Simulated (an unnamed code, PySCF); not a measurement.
This unnamed-code input computes a SVWN5/def2-TZVPD energy:

Unnamed-code input:
```yaml
crystal:
  periodic: [false, false, false]
  atoms:
    - {symbol: Ba, position_ang: [0.00000000, 0.00000000, 0.00000000]}
    - {symbol: Cl, position_ang: [0.00000000, 0.00000000, 2.82146762]}
    - {symbol: Cl, position_ang: [-0.00000000, -0.00000000, -2.82146762]}
basis:
  gaussian:
    orbitals: def2-TZVPD
hamiltonian:
  xc: {name: SVWN5}
magnetization: {spin_polarized: true, initial_magnetization: 2}
output: {forces: true}
```

**Question.** Write the same calculation for PySCF and say what it gives.

**Answer.** 
```python
from pyscf import gto, scf, dft

mol = gto.M(
    atom='''
    Ba    0.00000000    0.00000000    0.00000000
    Cl    0.00000000    0.00000000    2.82146762
    Cl   -0.00000000   -0.00000000   -2.82146762
    ''',
    basis='def2-tzvpd',
    ecp='def2-tzvp',
    charge=0,
    spin=2,
    symmetry='D2h',
    verbose=4,
)

mf = dft.UKS(mol, xc='svwn').density_fit(auxbasis='def2-universal-jkfit')
mf.grids.level = 3
mf.conv_tol = 1e-9
mf.max_cycle = 100
mf.max_memory = 1500
mf.kernel()
if not mf.converged:
    mf = mf.newton()
    mf.kernel(mf.make_rdm1())
mf.analyze()
```
It gives -942.90600 Eh, and the unnamed code -942.90832 Eh, a difference of 2.32 mEh. Both energies are for a triplet of linear BaCl2, an excited state; the ground state is a closed-shell singlet. The functional is the same and both runs appear to reach the same triplet (a hole in a σ orbital, ⟨S²⟩ = 2.001). They differ in numerical settings such as density fitting and grids, and these two runs alone do not show what causes the gap.
